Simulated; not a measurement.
Input: A basis named .json is the Basis Set Exchange file of that set.

Input:
```yaml
crystal:
  periodic: [false, false, false]
  atoms:
    - {symbol: Ge, position_ang: [0.00000000, 0.00000000, 0.00000000]}
basis:
  gaussian:
    orbitals: aug-cc-pVTZ
    fitting: {mean_field: def2-universal-jkfit, correlation: aug-cc-pVTZ-RIFIT.json}
total_charge: -1
magnetization: {spin_polarized: true, initial_magnetization: 3}
correlation: {method: mp2, electrons: outside_noble_gas}
scf: {lower_state_search: full}
```

Problem. Predict the final energy.

Solution. -2075.46123 Eh (RI-MP2/aug-cc-pVTZ). The basis has 59 functions. The 14 core orbitals, 3d included, are frozen, so only the five 4s and 4p electrons of the quartet anion are correlated.
